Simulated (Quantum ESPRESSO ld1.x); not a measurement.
Rn4+, 82 electrons, occupied as [Hg] 6p2 (the NIST ground configuration). All-electron calculation, scalar-relativistic Kohn-Sham, PW91, spin-unpolarised, spherical densities, point nucleus. Program: ld1.x of Quantum ESPRESSO 7.5.

Normalised radial functions P(r) = r R(r), r in bohr:

| r | 5s | 5p |
|---|---|---|
| 0.0007846 | 0.0975 | 0.0025 |
| 0.001055 | 0.1192 | 0.0041 |
| 0.001418 | 0.1444 | 0.0066 |
| 0.001907 | 0.1724 | 0.0107 |
| 0.002564 | 0.2017 | 0.0172 |
| 0.003447 | 0.2294 | 0.0276 |
| 0.004634 | 0.2503 | 0.0438 |
| 0.00623 | 0.2561 | 0.0685 |
| 0.008376 | 0.2356 | 0.1051 |
| 0.01126 | 0.1755 | 0.1561 |
| 0.01514 | 0.0655 | 0.2214 |
| 0.02036 | -0.0916 | 0.2929 |
| 0.02737 | -0.2649 | 0.3482 |
| 0.0368 | -0.3822 | 0.3452 |
| 0.04947 | -0.3404 | 0.2307 |
| 0.06651 | -0.0726 | -0.0206 |
| 0.08943 | 0.3310 | -0.3353 |
| 0.1202 | 0.5558 | -0.4983 |
| 0.1616 | 0.2628 | -0.2672 |
| 0.2173 | -0.4339 | 0.3115 |
| 0.2922 | -0.7945 | 0.7177 |
| 0.3928 | -0.2125 | 0.3902 |
| 0.5282 | 0.8631 | -0.5247 |
| 0.7101 | 1.3866 | -1.2179 |
| 0.9547 | 1.0419 | -1.1587 |
| 1.284 | 0.4396 | -0.6383 |
| 1.726 | 0.1023 | -0.2089 |
| 2.32 | 0.0118 | -0.0376 |
| 3.119 | 0.0005 | -0.0032 |
| 4.194 | 0.0000 | -0.0001 |
| 5.639 | 0.0000 | 0.0000 |

5s: eigenvalue -245.39 eV, 4 radial nodes at r = 0.0173, 0.0703, 0.182, 0.417 bohr, <r> = 0.768 bohr, 90 % of the charge inside 1.09 bohr. 5p: eigenvalue -171.38 eV, 3 radial nodes at r = 0.0652, 0.187, 0.450 bohr, <r> = 0.869 bohr, 90 % of the charge inside 1.24 bohr.

The calculation behind this took 0.77 s on one thread (processor not recorded).
